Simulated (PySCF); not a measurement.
PBE against CAM-B3LYP for molecules with a metal or metalloid centre: HOMO–LUMO gap of the Kohn–Sham levels.

Values in eV, from PySCF. Where two bases are given, the first is that of PBE. CAM-B3LYP is a level with its own limits.

| system | basis | PBE | CAM-B3LYP | PBE − CAM-B3LYP |
|---|---|---|---|---|
| Sn(F)3(SH) singlet | def2-TZVP | 3.60 | 8.23 | -4.63 |
| Te(SeH)2 singlet | def2-TZVP | 2.80 | 6.81 | -4.01 |
| OB(O)[SiH2][SiH](F)F singlet | def2-TZVP | 5.28 | 9.80 | -4.52 |
| Ga(H)(Me)2(py) singlet | def2-SVP | 2.70 | 7.26 | -4.56 |
| B(H)2(OH)(NH3) singlet | def2-TZVP | 4.93 | 9.46 | -4.54 |
| B(OMe)(SH)2 singlet | def2-TZVP | 5.34 | 9.75 | -4.41 |
| B(H)2(OtBu) singlet | def2-SVP | 5.50 | 10.61 | -5.12 |
| Al(Me)(OH)(OSiH3) singlet | def2-TZVP | 5.81 | 10.35 | -4.54 |
| In(Vi)(OMe)(OEt) singlet | def2-SVP | 3.49 | 8.27 | -4.77 |
| B(Cl)(H)(SiH3) singlet | def2-TZVP | 3.50 | 8.23 | -4.73 |
| Sn(SH)4 singlet | def2-TZVP | 3.43 | 7.78 | -4.35 |
| Au(Me)(CNMe) singlet | def2-TZVP | 3.92 | 8.01 | -4.09 |
| Si(Cl)(GeH3)(OH)2 singlet | def2-TZVP | 6.39 | 10.72 | -4.33 |
| Cd(Me)(NH2) singlet | def2-TZVP | 4.11 | 8.39 | -4.28 |
| Si(OH)2(OMe)(SMe) singlet | def2-TZVP | 5.23 | 9.62 | -4.40 |
| F[SiH2][SiH2][SiH3] singlet | def2-TZVP | 5.21 | 9.43 | -4.22 |
| CB(C)C[CH2][Ge]([Cl])([Cl])[Cl] singlet | def2-SVP | 5.04 | 9.70 | -4.67 |
| Ga(Br)2(Et) singlet | def2-TZVP | 4.81 | 8.98 | -4.16 |
| Al(H)2(OH)(OH2) singlet | def2-TZVP | 5.26 | 9.69 | -4.44 |
| Sn(Vi)2(OEt)(NH2) singlet | def2-SVP | 3.78 | 8.71 | -4.93 |
| Ge(F)3(Br) singlet | def2-TZVP | 5.38 | 10.20 | -4.81 |
| Si(CCH)3(Cl) singlet | def2-TZVP | 4.90 | 9.44 | -4.54 |
| In(F)(Br)(Vi) singlet | def2-TZVP | 4.34 | 8.67 | -4.33 |
| OB(O)[SiH2]F singlet | def2-TZVP | 5.36 | 9.95 | -4.59 |

The mean difference from CAM-B3LYP is -4.50 eV (median -4.53) and the mean absolute one 4.50 eV (median 4.53); PBE lies above in 0 and below in 24 of 24 cases. It is closest for Te(SeH)2 singlet (-4.01), Au(Me)(CNMe) singlet (-4.09), Ga(Br)2(Et) singlet (-4.16) and furthest off for B(H)2(OtBu) singlet (-5.12), Sn(Vi)2(OEt)(NH2) singlet (-4.93), Ge(F)3(Br) singlet (-4.81).
